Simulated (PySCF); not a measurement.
Isomers of C3H12O2Si3, mass 164.015 u with the commonest isotopes. Level of theory: PBE0/pcSseg-1 in PySCF (dipole) on a GFN2-xTB geometry, gas phase. One conformer each, none proved a minimum here; rigid rotors.

**Question.** Order these by rotational constant B, largest first.
A. `[CH3:1][SiH2:2][CH2:3][C:4](=[O:5])[O:6][SiH2:7][SiH3:8]` with C1–Si2–C3–C4 -50°, Si2–C3–C4–O5 -82°, C3–C4–O6–Si7 -173°, C4–O6–Si7–Si8 4°
B. `[CH2:1]=[CH:2][O:3][Si@:4]([OH:5])([SiH3:6])[CH2:7][SiH3:8]` with C1–C2–O3–Si4 -5°, C2–O3–Si4–O5 64°, O3–Si4–O5–H 54°, O3–Si4–C7–Si8 -56°
C. `[CH3:1][O:2][SiH2:3][C:4]([SiH3:5])([SiH3:6])[CH:7]=[O:8]` with C1–O2–Si3–C4 -179°, O2–Si3–C4–Si5 64°, Si3–C4–C7–O8 0°
D. `[SiH3:1][O:2]/[CH:3]=[CH:4]/[CH2:5][SiH2:6][O:7][SiH3:8]` with Si1–O2–C3–C4 168°, C3–C4–C5–Si6 100°, C4–C5–Si6–O7 -47°, C5–Si6–O7–Si8 28°

**Answer.** C (872.1 MHz), B (805.2 MHz), A (652.1 MHz), D (636.5 MHz).

**Question.** Order these by out-of-plane moment Σ m c² = (Ia + Ib − Ic)/2, smallest first.
A. `[CH2:1]=[CH:2][O:3][Si@:4]([OH:5])([SiH3:6])[CH2:7][SiH3:8]` with C1–C2–O3–Si4 -5°, C2–O3–Si4–O5 64°, O3–Si4–O5–H 54°, O3–Si4–C7–Si8 -56°
B. `[CH3:1][O:2][SiH2:3][C:4]([SiH3:5])([SiH3:6])[CH:7]=[O:8]` with C1–O2–Si3–C4 -179°, O2–Si3–C4–Si5 64°, Si3–C4–C7–O8 0°
C. `[CH3:1][SiH2:2][CH2:3][C:4](=[O:5])[O:6][SiH2:7][SiH3:8]` with C1–Si2–C3–C4 -50°, Si2–C3–C4–O5 -82°, C3–C4–O6–Si7 -173°, C4–O6–Si7–Si8 4°
D. `[SiH3:1][O:2]/[CH:3]=[CH:4]/[CH2:5][SiH2:6][O:7][SiH3:8]` with Si1–O2–C3–C4 168°, C3–C4–C5–Si6 100°, C4–C5–Si6–O7 -47°, C5–Si6–O7–Si8 28°

**Answer.** D (21.12 u·Å²), A (79.89 u·Å²), C (107.98 u·Å²), B (167.40 u·Å²).

**Question.** Order these by radius of gyration √(Σ m r²/M), largest first.
A. `[CH2:1]=[CH:2][O:3][Si@:4]([OH:5])([SiH3:6])[CH2:7][SiH3:8]` with C1–C2–O3–Si4 -5°, C2–O3–Si4–O5 64°, O3–Si4–O5–H 54°, O3–Si4–C7–Si8 -56°
B. `[SiH3:1][O:2]/[CH:3]=[CH:4]/[CH2:5][SiH2:6][O:7][SiH3:8]` with Si1–O2–C3–C4 168°, C3–C4–C5–Si6 100°, C4–C5–Si6–O7 -47°, C5–Si6–O7–Si8 28°
C. `[CH3:1][O:2][SiH2:3][C:4]([SiH3:5])([SiH3:6])[CH:7]=[O:8]` with C1–O2–Si3–C4 -179°, O2–Si3–C4–Si5 64°, Si3–C4–C7–O8 0°
D. `[CH3:1][SiH2:2][CH2:3][C:4](=[O:5])[O:6][SiH2:7][SiH3:8]` with C1–Si2–C3–C4 -50°, Si2–C3–C4–O5 -82°, C3–C4–O6–Si7 -173°, C4–O6–Si7–Si8 4°

**Answer.** B (2.550 Å), D (2.365 Å), A (2.329 Å), C (2.191 Å).

```
                      SMILES  point group  Ia (u·Å²)  Ib (u·Å²)  Ic (u·Å²)      κ  μa (D)  μb (D)  μc (D)
  C[SiH2]CC(=O)O[SiH2][SiH3]           C1     250.24     774.99     809.27  -0.96    1.50    1.62    0.53
 C=CO[Si@](O)([SiH3])C[SiH3]           C1     341.95     627.67     809.85  -0.58    0.77    0.38    0.01
CO[SiH2]C([SiH3])([SiH3])C=O      near Cs     375.15     579.50     619.83  -0.79    0.79    2.00    0.01
  [SiH3]O/C=C/C[SiH2]O[SiH3]           C1     293.72     794.01    1045.50  -0.75    0.59    0.07    0.77
```

Timing: 4 timed runs behind this (PBE0/pcSseg-1 NMR shielding; inputs of 20 atoms) took 61 s to 2.3 min of wall time each, on one thread of various Arm Neoverse and Intel Xeon processors. The hosts were shared with other jobs, which can slow a run.
